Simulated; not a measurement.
The erbium ion Er3+, configuration [Xe] 4f11. All-electron calculation, Dirac Kohn-Sham, PBE, spin-unpolarised, spherical densities, point nucleus; open shells fill j = l - 1/2 first. Program: a radial shooting solver on a logarithmic mesh with Libxc functionals.

Unscreened Slater integrals over Kohn-Sham orbitals (cm^-1). Large and small components are both included.

| integral | value |
|---|---|
| F0(4f7/2,4f7/2) | 265120 |
| F2(4f7/2,4f7/2) | 124250 |
| F4(4f7/2,4f7/2) | 77608 |
| F6(4f7/2,4f7/2) | 55736 |
| F0(4f7/2,4f5/2) | 267200 |
| F2(4f7/2,4f5/2) | 125320 |
| F4(4f7/2,4f5/2) | 78296 |
| G2(4f7/2,4f5/2) | 124980 |
| G4(4f7/2,4f5/2) | 78094 |
| G6(4f7/2,4f5/2) | 56094 |
| F0(4f7/2,5p3/2) | 162830 |
| F2(4f7/2,5p3/2) | 54560 |
| G2(4f7/2,5p3/2) | 27930 |
| G4(4f7/2,5p3/2) | 21579 |
| F0(4f7/2,5p1/2) | 172020 |
| G4(4f7/2,5p1/2) | 25194 |
| F0(4f5/2,4f5/2) | 269310 |
| F2(4f5/2,4f5/2) | 126430 |
| F4(4f5/2,4f5/2) | 79013 |
| F0(4f5/2,5p3/2) | 163320 |
| F2(4f5/2,5p3/2) | 54068 |
| G2(4f5/2,5p3/2) | 27164 |
| G4(4f5/2,5p3/2) | 21079 |
| F0(4f5/2,5p1/2) | 172580 |
| G2(4f5/2,5p1/2) | 32241 |
| F0(5p3/2,5p3/2) | 135120 |
| F2(5p3/2,5p3/2) | 72926 |
| F0(5p3/2,5p1/2) | 139490 |
| G2(5p3/2,5p1/2) | 74276 |
| F0(5p1/2,5p1/2) | 144470 |

The run behind this took 0.14 s of wall time on one thread (processor not recorded).
